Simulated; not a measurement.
Reactions of `[SH][GaH][CH2][SbH2]`.

Computed with an electronic-structure code on PBE0-D4/def2-TZVP structures; ΔE is electronic, products minus reactants. CCSD(T)/CBS adds triple-zeta CCSD(T) − MP2 to the extrapolated MP2 energy (def2 sets, frozen cores). This one scheme is used for every species, atoms too. For atomizations the MP2-based limit and the directly extrapolated one differ by several kJ/mol either way, and by 10 to 25 for some Ge, Se and Sn compounds, so smaller differences from it don't rank the levels. No spin–orbit coupling; open shells (•) take unrestricted orbitals. Spin–orbit coupling would lower the free atoms: a little for C, S; clearly for Ga. Elements past krypton have def2 core potentials. For Ga, Sb outer-core shells are correlated without core-valence functions, so the limit isn't a true one: a few kJ/mol of doubt a bond, and 10 to 20 or more in all where bonds break to atoms. Scalar relativity is left out up to krypton. One conformer a species, not always the lowest.

Task: Order these by ΔE at CCSD(T)/CBS, lowest first. (Best estimate.)
A. `[SH][GaH][CH2][SbH2]` → C• + Ga• + 6 H• + S• + Sb•
B. `[SH][GaH][CH2][SbH2]` + `C=N` → `C=[N][SbH2]` + `[CH3][GaH][SH]`
C. `[SH][GaH][CH2][SbH2]` + H₂S → `S[CH2][SbH2]` + `[SH][GaH2]`
D. `[SH][GaH][CH2][SbH2]` + HCl → `[SH][GaH][Cl]` + `[CH3][SbH2]`
E. `[SH][GaH][CH2][SbH2]` + `C[SiH]([AlH2])[SiH3]` → `C[SiH]([AlH2])[SbH2]` + `[SiH3][CH2][GaH][SH]`
F. `[SH][GaH][CH2][SbH2]` + H₂O → `[OH][SbH2]` + `[CH3][GaH][SH]`
G. `[SH][GaH][CH2][SbH2]` + `C[SiH2]S[SiH3]` → `C[SiH2][S][SbH2]` + `[SiH3][CH2][GaH][SH]`
H. `[SH][GaH][CH2][SbH2]` + H₂O → `[OH][GaH][SH]` + `[CH3][SbH2]`

Result: D (-106.7 kJ/mol), E (-69.5 kJ/mol), H (-44.9 kJ/mol), G (-4.9 kJ/mol), F (+4.9 kJ/mol), B (+15.3 kJ/mol), C (+74.5 kJ/mol), A (+2853.8 kJ/mol).

Largest T1 diagnostic: 0.015, for `C=[N][SbH2]`.

Wall-clock times of runs on species here (2 to 13 atoms): PBE0-D4/def2-TZVP relaxation (18 runs), 0.6 s to 2.9 min each; PBE0-D4/def2-TZVP vibrational analysis (16 runs), 0.8 s to 4.4 min each. They ran on 2 to 4 threads of various AMD EPYC, Arm Neoverse and Intel Xeon processors (where recorded). Some hosts were shared, so the times are rough. The program was a development build.
